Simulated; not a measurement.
Reactions of CH7AlSi2 (`[SiH3][SiH]1[CH2][AlH]1`).

Computed with an electronic-structure code on PBE0-D4/def2-TZVP structures; ΔE is electronic, products minus reactants. CCSD(T)/CBS is the MP2 limit (def2-TZVPP, def2-QZVPP) plus CCSD(T) − MP2 in def2-TZVPP, frozen cores. This one scheme is used for every species. Functionals use def2-TZVPP. For Ge outer-core shells are correlated without core-valence functions, which leaves a few kJ/mol of doubt a bond. Scalar relativity is left out up to krypton. One conformer a species, not always the lowest.

```
                                                                                       reaction  CCSD(T)/CBS(def2) (eV)
`[SiH3][SiH]1[CH2][AlH]1` + `[F][GeH2][CH2]Cl` → `[F][GeH2][CH2][SiH3]` + `Cl[SiH]1[CH2][AlH]1`                   -1.72
           `[SiH3][SiH]1[CH2][AlH]1` + `CC(F)(F)Cl` → `FC(F)(Cl)C[SiH3]` + `[CH2]1[AlH][SiH2]1`                    0.29
    `[SiH3][SiH]1[CH2][AlH]1` + `CN[SiH2][SiH3]` → `[SiH3][SiH2][SiH]1[CH2][AlH]1` + `CN[SiH3]`                   -0.14
                        `[SiH3][SiH]1[CH2][AlH]1` + `CSBS` → `C[SiH2][SiH]1[CH2][AlH]1` + `SBS`                       ?
        `[SiH3][SiH]1[CH2][AlH]1` + `ClB1C[SiH2]1` → `[SiH3]B1C[SiH2]1` + `Cl[SiH]1[CH2][AlH]1`                       ?
                   `[SiH3][SiH]1[CH2][AlH]1` + `OB(F)F` → `FB(F)O[SiH3]` + `[CH2]1[AlH][SiH2]1`                   -0.73
`[SiH3][SiH]1[CH2][AlH]1` + `[O]1[AlH][SiH2]1` → `[CH2]1[AlH][SiH2]1` + `[SiH3][Al]1[O][SiH2]1`                    0.01
                  `[SiH3][SiH]1[CH2][AlH]1` + `OC(O)Cl` → `OC(O)[SiH3]` + `Cl[SiH]1[CH2][AlH]1`                       ?
         `[SiH3][SiH]1[CH2][AlH]1` + `C[BH][GeH3]` → `C[BH][GeH2][SiH3]` + `[CH2]1[AlH][SiH2]1`                   -0.10
```

Task: Fill in the missing values. (Estimate.)

Result: The calculation gave: `[SiH3][SiH]1[CH2][AlH]1` + `CSBS` → `C[SiH2][SiH]1[CH2][AlH]1` + `SBS`: -0.49 eV; `[SiH3][SiH]1[CH2][AlH]1` + `ClB1C[SiH2]1` → `[SiH3]B1C[SiH2]1` + `Cl[SiH]1[CH2][AlH]1`: -0.02 eV; `[SiH3][SiH]1[CH2][AlH]1` + `OC(O)Cl` → `OC(O)[SiH3]` + `Cl[SiH]1[CH2][AlH]1`: -1.01 eV.

Largest T1 diagnostic: 0.016, for `[SiH3][Al]1[O][SiH2]1`.

Wall times of runs on species here (5 to 14 atoms): PBE0-D4/def2-TZVPP single point (23 runs), 0.75 to 5.5 s each on 2 to 4 threads; MP2/def2-QZVPP single point (22 runs), 8 to 38 s each on 2 to 4 threads; PBE0-D4/def2-TZVP relaxation (23 runs), 7 s to 2.7 min each on 2 to 4 threads; CCSD(T)/def2-TZVPP single point (23 runs), 7 s to 14 min each on 2 to 4 threads; CCSD(T)/def2-QZVPP single point, 68 s on 4 threads; PBE0-D4/def2-TZVP vibrational analysis (17 runs), 20 s to 3.9 min each on 2 to 4 threads. They ran on various AMD EPYC, Arm Neoverse and Intel Xeon processors (where recorded). Some hosts were shared, and the program was a development build.
